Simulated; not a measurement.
Gas-phase electronic energies from the program, PBE0-D4/def2-TZVP geometries. CCSD(T)/CBS adds triple-zeta CCSD(T) − MP2 to the extrapolated MP2 energy (def2 sets, frozen cores). This one scheme is used for every species. DFT in def2-TZVPP. B3LYP here is the variant with VWN-RPA as its local correlation; programs differ in this. One conformer a species, not always the lowest.

`CO[SiH2]BO` + `N[SiH2]F` → `CO[SiH2]N[SiH2]F` + `BO`  (cleavage of the Si–B bond)

```json
{"level": "PBE-D4", "ΔE (kJ/mol)": "-70.4", "difference from CCSD(T)/CBS": "19.9"}
{"level": "r2SCAN-D4", "ΔE (kJ/mol)": "-84.0", "difference from CCSD(T)/CBS": "6.3"}
{"level": "PBE0-D4", "ΔE (kJ/mol)": "-78.6", "difference from CCSD(T)/CBS": "11.7"}
{"level": "B3LYP-D4", "ΔE (kJ/mol)": "-87.6", "difference from CCSD(T)/CBS": "2.7"}
{"level": "ωB97X-V", "ΔE (kJ/mol)": "-85.2", "difference from CCSD(T)/CBS": "5.1"}
{"level": "ωB97M-V", "ΔE (kJ/mol)": "-89.9", "difference from CCSD(T)/CBS": "0.4"}
{"level": "B2PLYP", "ΔE (kJ/mol)": "-89.9", "difference from CCSD(T)/CBS": "0.4"}
{"level": "PBE", "ΔE (kJ/mol)": "-68.0", "difference from CCSD(T)/CBS": "22.3"}
{"level": "r2SCAN", "ΔE (kJ/mol)": "-83.2", "difference from CCSD(T)/CBS": "7.1"}
{"level": "PBE0", "ΔE (kJ/mol)": "-76.4", "difference from CCSD(T)/CBS": "13.9"}
{"level": "B3LYP", "ΔE (kJ/mol)": "-83.8", "difference from CCSD(T)/CBS": "6.5"}
{"level": "HF/def2-TZVPP", "ΔE (kJ/mol)": "-106.3", "difference from CCSD(T)/CBS": "-16.0"}
{"level": "MP2/def2-TZVPP", "ΔE (kJ/mol)": "-97.5", "difference from CCSD(T)/CBS": "-7.2"}
{"level": "SCS-MP2/def2-TZVPP", "ΔE (kJ/mol)": "-98.1", "difference from CCSD(T)/CBS": "-7.8"}
{"level": "CCSD/def2-TZVPP", "ΔE (kJ/mol)": "-92.3", "difference from CCSD(T)/CBS": "-2.0"}
{"level": "CCSD(T)/def2-TZVPP", "ΔE (kJ/mol)": "-90.4", "difference from CCSD(T)/CBS": "-0.1"}
{"level": "HF/def2-QZVPP", "ΔE (kJ/mol)": "-108.0", "difference from CCSD(T)/CBS": "-17.7"}
{"level": "MP2/def2-QZVPP", "ΔE (kJ/mol)": "-98.1", "difference from CCSD(T)/CBS": "-7.8"}
{"level": "SCS-MP2/def2-QZVPP", "ΔE (kJ/mol)": "-98.6", "difference from CCSD(T)/CBS": "-8.3"}
{"level": "HF/CBS(def2)", "ΔE (kJ/mol)": "-108.2", "difference from CCSD(T)/CBS": "-17.9"}
{"level": "MP2/CBS(def2)", "ΔE (kJ/mol)": "-97.5", "difference from CCSD(T)/CBS": "-7.2"}
{"level": "CCSD/CBS(def2)", "ΔE (kJ/mol)": "-92.2", "difference from CCSD(T)/CBS": "-1.9"}
{"level": "CCSD(T)/CBS", "ΔE (kJ/mol)": "-90.3", "difference from CCSD(T)/CBS": "0"}
```

Largest T1 diagnostic among the species: 0.014.

From PBE to PBE0 (25 % exact exchange), in def2-TZVPP and without D4, ΔE moves by −8.4 kJ/mol. The D4 term adds −3.7 kJ/mol with B3LYP and −2.2 kJ/mol with PBE0; it sums over pairs of atoms, weighted by their polarisabilities, and B3LYP, whose exchange is more repulsive, gets the larger term.

CCSD(T)/CBS has its own doubt, a few kJ/mol and more with outer-core shells, so smaller differences from it don't rank the levels.

Wall-clock times of runs on species here (5 to 14 atoms): PBE0-D4/def2-TZVPP single point (4 runs), 0.65 to 3.1 s each on 2 to 4 threads, plus one NVIDIA H100 GPU for one of the runs; B3LYP-D4/def2-TZVPP single point (4 runs), 0.85 to 4.6 s each on 2 to 4 threads, plus one NVIDIA H100 GPU for one of the runs; wB97X-V/def2-TZVPP single point (4 runs), 2.3 to 8 s each on 2 to 4 threads, plus one NVIDIA H100 GPU for one of the runs; MP2/def2-QZVPP single point (3 runs), 4 to 24 s each on 2 to 4 threads, plus one NVIDIA H100 GPU for one of the runs; PBE0-D4/def2-TZVP relaxation (4 runs), 3.9 to 44 s each on 2 to 4 threads, plus one NVIDIA H100 GPU for one of the runs; CCSD(T)/def2-QZVPP single point, 37 s on 2 threads. They ran on AMD EPYC 7R13 or Arm Neoverse V1 (where recorded). Some hosts and some GPUs were shared, and the program was a development build.
